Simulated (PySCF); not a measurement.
The vertical singlet excitations below were computed for one of the candidates. Level of theory: TDDFT B3LYP/def2-SVPD, vertical, gas phase, core orbitals frozen in the response (PySCF). Geometries: GFN2-xTB, one conformer each.

| state | E (eV) | f | main configurations (H = HOMO, L = LUMO) |
| --- | --- | --- | --- |
| S1 | 5.08 | 0.043 | H→L (95%) |
| S2 | 5.76 | 0.020 | H→L+1 (83%), H→L+2 (13%) |
| S3 | 6.21 | 0.054 | H→L+2 (60%), H→L+3 (16%), H→L+1 (11%) |
| S4 | 6.49 | 0.0079 | H→L+4 (84%), H→L+3 (9%) |
| S5 | 6.51 | 0.048 | H→L+3 (66%), H→L+2 (14%), H→L+5 (10%) |
| S6 | 6.71 | 0.100 | H→L+5 (57%), H-1→L (24%) |
| S7 | 6.74 | 0.053 | H-1→L (46%), H→L+5 (23%), H-1→L+2 (10%) |
| S8 | 7.08 | 0.0037 | H→L+6 (76%), H→L+7 (12%) |

Triplets computed (Tamm–Dancoff): 3.98, 4.53, 5.33 eV.

Question: Which candidate is it? All have the formula C6H8O.
A. `C#CC[C@@H]1CCO1`
B. `C/C=C1C=C\1OC`
C. `C=C[C@@H]1C=COC1`
D. `C=C=C=CCOC`

Answer: C. Its S1 lies at 5.08 eV; the nearest of the others has S1 at 4.50 eV. S1 is HOMO→LUMO (95%). Löwdin shares by element: HOMO carbon 56% or more, oxygen 28% (atoms not listed hold the other 16%); LUMO carbon 71% or more (atoms not listed hold the other 29%). At the same level the other candidates give, for their lowest levels:
- `C/C=C1C=C\1OC`: 4.50 eV (f 0.033); 4.64 eV (f 0.000); 5.28 eV (f 0.002); 5.60 eV (f 0.000); 5.93 eV (f 0.007); T1 3.41 eV; HOMO -5.23, LUMO 0.01 eV
- `C#CC[C@@H]1CCO1`: 6.55 eV (f 0.007); 6.68 eV (f 0.001); 6.80 eV (f 0.007); 6.83 eV (f 0.003); 7.05 eV (f 0.002); T1 5.53 eV; HOMO -7.10, LUMO 0.38 eV
- `C=C=C=CCOC`: 4.12 eV (f 0.001); 4.88 eV (f 0.111); 5.34 eV (f 0.403); 5.69 eV (f 0.004); 6.37 eV (f 0.009); T1 2.76 eV; HOMO -6.69, LUMO -1.72 eV

Conformer computed: `[CH2:1]=[CH:2][C@@H:3]1[CH:4]=[CH:5][O:6][CH2:7]1`: C1–C2–C3–C4 -121°.

Cost: 4 timed runs behind this (TDDFT B3LYP/def2-SVPD; inputs of 15 atoms) took 28 to 53 s of wall time each, on one thread of Intel Xeon 6975P-C (where recorded). Some hosts were shared, so the times are rough.
